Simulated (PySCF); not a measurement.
# How the electrostatic solvation energy scales with the dielectric constant

System: H₃ClMgSi (SMILES [SiH3][Mg][Cl]), singlet, at a GFN2-xTB geometry (such geometries of metal compounds can be far from the true shape). Level: PySCF with PBE0/cc-pVDZ. Sums are taken with unrounded values, so a last digit can differ.

IEF-PCM at a fixed geometry gives E(solvent) - E(gas) = -15.36 kcal/mol in water (ε = 78.3553). Other solvents: dimethylsulfoxide (ε = 46.826), acetonitrile (ε = 35.688), tetrahydrofuran (ε = 7.4257).

### Question
Estimate the other solvents by scaling with f(ε) = (ε - 1)/(2ε + 1) (Onsager, for a dipole).

### Answer
f = 0.4905 for water; each estimate is -15.36 × f(ε)/0.4905.
| solvent | f(ε) | estimate (kcal/mol) | IEF-PCM run (kcal/mol) |
|---|---|---|---|
| dimethylsulfoxide | 0.4842 | -15.16 | -15.12 |
| acetonitrile | 0.4793 | -15.01 | -14.94 |
| tetrahydrofuran | 0.4054 | -12.69 | -12.25 |
The scaling leaves out higher multipoles, the cavity's shape and the solute's polarisation. Cavity and dispersion terms are in neither column.
